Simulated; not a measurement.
Kinetic energies: the exact non-interacting value of the Kohn-Sham orbitals and orbital-free approximations, as 100 (|E| - |E exact|)/|E exact|, negative where the magnitude is too small. Species: B+ [He] 2s2; Ge2+ [Ar] 3d10 4s2; Bh [Rn] 5f14 6d5 7s2; Mc [Rn] 5f14 6d10 7s2 7p3. Method: non-relativistic Kohn-Sham, PBE, spin-polarised, spherical densities, point nucleus; computed with a radial shooting solver on a logarithmic mesh with Libxc functionals. Every spin shell is full or empty, so the densities are truly spherical. Functionals are evaluated on that one density, not self-consistently.

functional,B+,Ge2+,Bh,Mc
exact (hartree),24.2139,2074.48,36733.1,43582.6
Thomas-Fermi,-10.35,-6.17,-4.19,-4.10
TF + vW/9,-0.15,-0.81,-0.62,-0.62
TF + vW/5,+8.01,+3.49,+2.23,+2.16
APBEK,-0.14,+0.04,+0.06,+0.05
Thakkar,+0.06,-0.52,-0.85,-0.87
Pearson,-4.38,-1.20,-0.75,-0.74
PG1,+45.49,+18.05,+11.10,+10.79
Ernzerhof,+1.88,-0.44,-0.44,-0.45

Cost: 4 timed runs behind this needed 0.14 to 0.55 s of wall time each, on one thread (processor not recorded).
